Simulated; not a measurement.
Program: an electronic-structure code.

input.yaml

```yaml
crystal:
  periodic: [false, false, false]
  atoms:
    - { symbol: Ge, position_ang: [0.404327, 0.013107, 0.050572] }
    - { symbol: C, position_ang: [0.929978, -0.014756, 1.931196] }
    - { symbol: H, position_ang: [0.045453, -0.125634, 2.574663] }
    - { symbol: H, position_ang: [1.611454, -0.855197, 2.126098] }
    - { symbol: H, position_ang: [1.442413, 0.920167, 2.199648] }
    - { symbol: H, position_ang: [1.644659, 0.164395, -0.852053] }
    - { symbol: H, position_ang: [-0.547909, 1.193756, -0.223874] }
    - { symbol: H, position_ang: [-0.317875, -1.295837, -0.32505] }
basis:
  gaussian: { orbitals: def2-SVP }
hamiltonian:
  xc: pbe0
  dispersion: d4
neb:
  order_check: false
  images: 7
  f_tol: 0.03
  max_iterations: 8
  max_displacement: 0.02
  optimiser: lbfgs
  final_atoms:
    - { symbol: H, position_ang: [-0.89547836, -1.19655898, -0.14402649] }
    - { symbol: H, position_ang: [-0.86186853, 1.09128269, -0.18734031] }
    - { symbol: H, position_ang: [1.887421, 0.16121719, 0.74950586] }
    - { symbol: H, position_ang: [1.49934832, 0.97190825, 2.29274669] }
    - { symbol: H, position_ang: [1.87407581, -0.7978023, 2.2508657] }
    - { symbol: H, position_ang: [0.31467179, -0.18987979, 1.63706604] }
    - { symbol: C, position_ang: [1.39095714, 0.03760672, 1.72806837] }
    - { symbol: Ge, position_ang: [0.00337283, -0.07777277, -0.84568586] }
  initial_path: idpp
```

Command:

```bash
$ dft run input.yaml --threads 1 --pin off --max-ram 2048MiB --backend cpu --events-out ev --progress --plain --runs-dir out
```

Problem. What does the program answer?

Solution. The input was rejected before any iteration.

```
Error: 4 input errors — fix all and re-run
  1. invalid value for `neb.final_atoms`: atom 0 is H but atom 0 of crystal.atoms is Ge — the final endpoint must list the same atoms in the same order
  2. invalid value for `neb.final_atoms`: atom 1 is H but atom 1 of crystal.atoms is C — the final endpoint must list the same atoms in the same order
  3. invalid value for `neb.final_atoms`: atom 6 is C but atom 6 of crystal.atoms is H — the final endpoint must list the same atoms in the same order
  4. invalid value for `neb.final_atoms`: atom 7 is Ge but atom 7 of crystal.atoms is H — the final endpoint must list the same atoms in the same order
```

Run time: the PBE0-D4/def2-SVP path search behind this (8 atoms in its input) lasted 0.03 s of wall time on one thread of Arm Neoverse V1. The host was shared, so the time is rough. The program was a development build.
